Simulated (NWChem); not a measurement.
System: C₃H₃NOSi; SMILES C1(=C[SiH2]O1)C#N

```xyz
9

N     -0.0736    -3.0257     0.0000
C     -0.0115    -1.8537     0.0000
C      0.0984    -0.4226     0.0000
C      1.2084     0.3812     0.0000
Si    -0.0355     1.7631     0.0000
O     -1.0695     0.3251     0.0000
H      2.2651     0.0984     0.0000
H     -0.2341     2.5841     1.2366
H     -0.2341     2.5841    -1.2366
```
Atoms are numbered in this order, from 1.

Coordinates come from a PBE-D3(BJ)/def2-SVP optimisation.

Symmetry labels are those of Cs in the frame above (b1 and b2, or b-type labels, depend on it).

Question: List the 6 lowest vertical singlet excitations from BHandHLYP/6-31G* (spherical d), full TDDFT (NWChem).

Answer: 
```csv
state,energy (eV),oscillator strength,symmetry,leading excitation (squared amplitude)
S1,5.30,0.187,a',HOMO → LUMO (0.95)
S2,5.43,0.002,a",HOMO → LUMO+1 (0.96)
S3,6.11,0.002,a",HOMO−1 → LUMO (0.82)
S4,6.92,0.002,a",HOMO → LUMO+3 (0.25)
S5,6.94,0.013,a',HOMO−2 → LUMO (0.58)
S6,7.06,0.011,a",HOMO−3 → LUMO (0.72)
```
